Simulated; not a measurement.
Task: All-electron atom: Lr5+ in [Rn] 5f12. All-electron calculation, scalar-relativistic Kohn-Sham, SCAN, spin-polarised, spherical densities, finite nucleus; open shells are filled with parallel spins first (spin-orbit coupling, left out, can overturn this in heavy ions); meta-GGA in the generalised Kohn-Sham scheme; Fermi nuclear charge, rms radius 5.95 fm (estimated from 0.836 A^(1/3) + 0.57 fm). Program: a radial shooting solver on a logarithmic mesh with Libxc functionals. Some entries of the table are withheld. Estimate them.

orbital,occ.,eigenvalue (hartree),<1/r> (bohr^-1)
1s down,1,-5658.183,153.0
1s up,1,-5658.183,153.0
2s up,1,-1110.599,36.18
2s down,1,-1110.598,36.18
2p up,3,-879.9617,28.00
2p down,3,-879.9607,28.00
3s up,1,-292.6094,13.15
3s down,1,-292.5985,13.15
3p up,3,-229.9944,10.90
3p down,3,-229.9813,10.90
3d up,5,-184.8449,9.948
3d down,5,-184.8326,9.948
4s up,1,-81.35989,5.758
4s down,1,-81.35072,5.758
4p up,3,-60.96378,4.895
4p down,3,-60.95609,4.895
4d up,5,-43.67384,4.405
4d down,5,-43.66428,4.405
4f up,7,-26.58618,4.059
4f down,7,-26.57049,4.059
5s up,1,-20.92365,2.674
5s down,1,-20.86999,2.678
5p up,3,-14.34527,2.261
5p down,3,-14.27683,2.264
5d up,5,(1),1.916
5d down,5,(2),1.917
6s up,1,-4.80696,1.162
6s down,1,-4.78000,1.158
6p up,3,-3.20194,0.9147
6p down,3,-3.18247,0.9131
5f up,7,-2.75349,(3)
5f down,5,-2.69632,(4)

Result: 
(1) 5d up eigenvalue (hartree): -8.30181
(2) 5d down eigenvalue (hartree): -8.23096
(3) 5f up <1/r> (bohr^-1): 1.418
(4) 5f down <1/r> (bohr^-1): 1.412

Run time: the calculation behind this took 0.35 s (wall time) on one thread (processor not recorded).
